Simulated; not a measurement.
Reactions of `NC(S)O[SiH3]`.

Program: an electronic-structure code. Geometries: PBE0-D4/def2-TZVP. ΔE: electronic, gas phase. CCSD(T)/CBS adds triple-zeta CCSD(T) − MP2 to the extrapolated MP2 energy (def2 sets, frozen cores). This one scheme is used for every species. DFT in def2-TZVPP. One conformer a species, not always the lowest.

```json
{"reaction": "`NC(S)O[SiH3]` + H₂ → `NCS` + silanol", "r2SCAN-D4 (kJ/mol)": "-57", "B2PLYP (kJ/mol)": "-70", "CCSD(T)/CBS(def2) (kJ/mol)": "-67"}
{"reaction": "`NC(S)O[SiH3]` + `BOCCS` → `[SiH3]OCCS` + `BOC(N)S`", "r2SCAN-D4 (kJ/mol)": "6", "B2PLYP (kJ/mol)": "3", "CCSD(T)/CBS(def2) (kJ/mol)": "5"}
{"reaction": "`NC(S)O[SiH3]` + H–F → `NC(F)S` + silanol", "r2SCAN-D4 (kJ/mol)": "-5", "B2PLYP (kJ/mol)": "-5", "CCSD(T)/CBS(def2) (kJ/mol)": "8"}
{"reaction": "`NC(S)O[SiH3]` + H–F → `NC(F)O[SiH3]` + H₂S", "r2SCAN-D4 (kJ/mol)": "-28", "B2PLYP (kJ/mol)": "-27", "CCSD(T)/CBS(def2) (kJ/mol)": "-13"}
```

Largest T1 diagnostic: 0.014, for `BOC(N)S`.

Wall-clock times of runs on species here: CCSD(T)/def2-TZVPP single point (11 runs), 0.1 s to 6.1 min each. They ran on 2 to 4 threads of various Arm Neoverse processors (where recorded). Some shared hosts; development build.
